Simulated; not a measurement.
Program: an electronic-structure code. Geometries: PBE0-D4/def2-TZVP. ΔE: electronic, gas phase. CCSD(T)/CBS adds triple-zeta CCSD(T) − MP2 to the extrapolated MP2 energy (def2 sets, frozen cores). Functionals use def2-TZVPP. HSE06 is defined as in plane-wave codes. For Ge outer-core shells are correlated without core-valence functions, which leaves a few kJ/mol of doubt a bond. Scalar relativity is left out up to krypton. One conformer a species, not always the lowest.

Consider the redistribution: `C#C[SiH2][AlH][SiH3]` + `F[CH2][GeH3]` → `F[CH2][AlH][SiH3]` + `C#C[SiH2][GeH3]`.

`C#C[SiH2][AlH][SiH3]`:

Cartesian coordinates in Å:
```
C 0.825 1.749 -0.280
C -0.314 1.756 0.198
Si -1.918 0.889 0.458
Al -0.205 -0.188 -0.950
Si 1.106 -1.875 0.234
H 1.821 2.049 -0.529
H -3.016 1.734 -0.071
H -2.085 0.632 1.908
H -0.413 0.010 -2.509
H 2.536 -1.904 -0.193
H 1.094 -1.602 1.700
H 0.569 -3.252 0.035
```

`F[CH2][GeH3]`:

Cartesian coordinates in Å:
```
F 1.934 0.306 0.165
C 0.666 0.275 0.723
Ge -0.667 -0.253 -0.635
H 0.440 1.269 1.119
H 0.673 -0.436 1.554
H -0.330 -1.651 -1.172
H -2.053 -0.274 0.032
H -0.663 0.764 -1.785
```

`F[CH2][AlH][SiH3]`:

```xyz
10

F     1.736   -1.202    0.699
C     1.130   -1.422   -0.543
Al   -0.383   -0.175   -0.842
Si   -0.928    1.461    0.904
H     1.906   -1.321   -1.315
H     0.811   -2.472   -0.577
H    -1.166   -0.315   -2.220
H    -2.081    2.331    0.541
H    -1.267    0.769    2.180
H     0.241    2.346    1.173
```

`C#C[SiH2][GeH3]`:

Cartesian coordinates in Å:
```
C -0.742 -0.312 2.613
C -0.843 -0.092 1.431
Si -0.926 0.229 -0.361
Ge 1.253 -0.007 -1.288
H -0.661 -0.505 3.658
H -1.864 -0.740 -0.983
H -1.439 1.606 -0.583
H 2.220 0.991 -0.632
H 1.778 -1.432 -1.053
H 1.222 0.262 -2.802
```

Task: Is it downhill or uphill in electronic energy at CCSD(T)/CBS, and by how much? (Estimate.)

Result: the program gave: Downhill: ΔE = -5.2 kJ/mol.

Task: What do these levels give: LDA (SPW92), r2SCAN-D4, HSE06-D4, CAM-B3LYP-D4, ωB97M-V, PBE-QIDH, BLYP, PBE0, r2SCANh, HF/def2-SVP, CCSD/def2-TZVPP, CCSD/CBS(def2)? (Best estimate.)

Result: the program gave: LDA (SPW92) 28.0, r2SCAN-D4 12.6, HSE06-D4 9.9, CAM-B3LYP-D4 -16.1, ωB97M-V -3.2, PBE-QIDH 4.0, BLYP -18.1, PBE0 5.7, r2SCANh 9.6, HF/def2-SVP -42.4, CCSD/def2-TZVPP -11.3, CCSD/CBS(def2) -14.5 kJ/mol.

Largest T1 diagnostic among the species: 0.015.

Leaving LDA and LC-ωPBE aside and taking each functional with its dispersion term where it has one, the values, not all of them listed here, spread over 30.9 kJ/mol, from BHLYP-D4 to PBE-D4. LDA lies +18.5 kJ/mol from PBE without D4. At CCSD(T), def2-SVP lies +3.8 kJ/mol from the extrapolated value and def2-TZVPP +3.2 kJ/mol. The D4 term adds +7.4 kJ/mol with B3LYP and +3.9 kJ/mol with PBE0; it sums over pairs of atoms, weighted by their polarisabilities, and B3LYP, whose exchange is more repulsive, gets the larger term.

B3LYP here is the variant with VWN-RPA as its local correlation; programs differ in this.

Wall times of runs on species here (8 to 12 atoms): LC-wPBE/def2-TZVPP single point (4 runs), 2.4 to 3.7 s each; BHLYP-D4/def2-TZVPP single point (4 runs), 2.5 to 4 s each; CCSD(T)/def2-SVP single point (4 runs), 2.4 to 4.7 s each; r2SCAN-D4/def2-TZVPP single point (4 runs), 3.2 to 7 s each; PBE0-D4/def2-TZVP relaxation (4 runs), 17 s to 3.1 min each; PBE0-D4/def2-TZVP vibrational analysis (4 runs), 85 s to 2.8 min each. They ran on 2 to 4 threads of Arm Neoverse N1 or Arm Neoverse V1 (where recorded). Some hosts were shared, so the times are rough. The program was a development build.
